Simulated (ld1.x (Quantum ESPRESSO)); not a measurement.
## americium (Am): from the effect back to the setting (TM)

Base potential:

ld1.x (Quantum ESPRESSO) 7.5 input, shortened:

```
&input
   title='Am', zed=95., rel=1, dft='PBE', iswitch=3,
   config='[Rn] 5f7 6d0 7s1.75 7p0.25'
 /
 &inputp
   pseudotype=2, tm=.true., lloc=0,
   nlcc=.false.
 /
4
6P  2  1   6.00   0.00  2.00  2.00  0.0
6D  3  2   0.00   0.00  4.00  4.00  0.0
5F  4  3   7.00   0.00  1.40  1.40  0.0
6S  1  0   2.00   0.00  1.30  1.30  0.0
 &test
   configts(1)='5f7 6s2 6p6 6d0 7s1.75 7p0.25'
 /
```

Occupied shells without a wave of their own: 7p, 7s. They enter only through the test configuration that unscreens the potential.

Cutoffs, loose and tight: the cutoffs (Ry, on a coarse ladder) from which the occupation-weighted sum of valence levels, in a spherical-Bessel basis at the reference potential, stays within 10 and 1 mRy of its value at 400 Ry. They do not see the model core or the augmentation charge, which bear on the density cutoff. Test errors are all-electron minus pseudo excitation energies from the reference, over the configurations 5f7 6s2 6p6 6d0 7s2 7p0; 5f7 6s2 6p6 6d0 7s1 7p0; 5f7 6s2 6p6 6d0 7s0 7p0; 5f6 6s2 6p6 6d1 7s1 7p0; 5f6 6s2 6p6 6d0 7s0 7p0; 5f7 6s2 6p6 6d1 7s0 7p0; 5f6 6s2 6p6 6d0 7s2 7p0; variants that change the core or the reference have their own tests.

Only the scale of all radii (base = 1) is moved (3 further runs of the sweep failed or gave no value and are left out):

```tsv
scale of all radii (base = 1)	cutoff, loose	cutoff, tight	bound ghosts	largest test error (meV)	median size of the test errors
1	140 Ry	160 Ry	none	-294	97.5 meV
1.06	120 Ry	140 Ry	none	-248	106.3 meV
1.23	100 Ry	140 Ry	none	-426	219.1 meV
1.29	100 Ry	140 Ry	none	-656	310.1 meV
1.39	90 Ry	140 Ry	none	-1288	532.7 meV
```

Task: One more run gave cutoff, loose: 110 Ry; cutoff, tight: 140 Ry; bound ghosts: none; largest test error (meV): -264; median size of the test errors: 139.2 meV. Which value of the scale of all radii (base = 1) was used?

Result: 1.14. The median size of the test errors moves one way along this sweep, from 97.5 meV at 1 to 532.7 meV at 1.39, which places the run between 1.06 and 1.23.

Run times: 7 timed runs behind this took 2.7 to 3.9 s of wall time each (median 2.8 s), on one thread (processor not recorded).
